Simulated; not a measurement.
Q: These are the eigenvalues of the occupied orbitals of an atom or ion with whole-number occupations (eV). All-electron calculation, scalar-relativistic Kohn-Sham, r2SCAN, spin-polarised, spherical densities, finite nucleus; meta-GGA in the generalised Kohn-Sham scheme; Fermi nuclear charge, rms radius of each element as measured or else 0.836 A^(1/3) + 0.57 fm. Program: a radial shooting solver on a logarithmic mesh with Libxc functionals.

orbital  eigenvalue
1s down   -165948.7
1s up     -165948.7
2s up     -32999.32
2s down   -32999.26
2p up     -25734.79
2p down   -25734.73
3s up     -8775.823
3s down   -8775.518
3p up     -6815.020
3p down   -6814.680
3d up     -5477.077
3d down   -5476.786
4s up     -2487.352
4s down   -2487.182
4p up     -1849.693
4p down   -1849.598
4d up     -1337.416
4d down   -1337.280
4f up     -840.9230
4f down   -840.6416
5s up     -663.4988
5s down   -662.6489
5p up     -456.4742
5p down   -455.4069
5d up     -274.7345
5d down   -273.5809
6s up     -166.6148
6s down   -165.5440
6p up     -112.8152
6p down   -111.5337
5f up     -106.6165
5f down   -105.4046
6d up      -66.9900

Which element is it, and in what charge state? The configuration may be excited. Open shells, if any, are filled with parallel spins first.

A: Z = 106, seaborgium, charge +6: Sg6+ in [Rn] 5f13 6d1. The list shows which subshells hold electrons but not how many an open one holds; the 1s level, -6098.5 hartree, gives Z - s = 110.4 by -(Z - s)^2/2, which with screening and relativity narrows Z to a few neighbours, and the depths of the outer levels then fix element, charge and occupations together.

Timing: the run behind this needed 0.29 s of wall time on one thread (processor not recorded).
